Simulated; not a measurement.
Input:

Input:
```yaml
crystal:
  periodic: [false, false, false]
  atoms:
    - {symbol: F, position_ang: [0.49065338, 0.33242826, -1.27118149]}
    - {symbol: H, position_ang: [0.09685260, 0.12889191, -0.43710122]}
    - {symbol: O, position_ang: [-0.50155706, -0.26962010, 1.09288252]}
    - {symbol: H, position_ang: [-0.39575297, -1.19933885, 1.32351234]}
    - {symbol: H, position_ang: [-0.10452356, 0.23555345, 1.81116217]}
basis:
  gaussian:
    orbitals: aug-cc-pVDZ
magnetization: {spin_polarized: false}
correlation: {method: ccsd_t, electrons: outside_noble_gas}
output: {forces: true}
```

Which total energy does the run end on?

-176.55181 Eh (CCSD(T)/aug-cc-pVDZ). The basis has 73 functions.
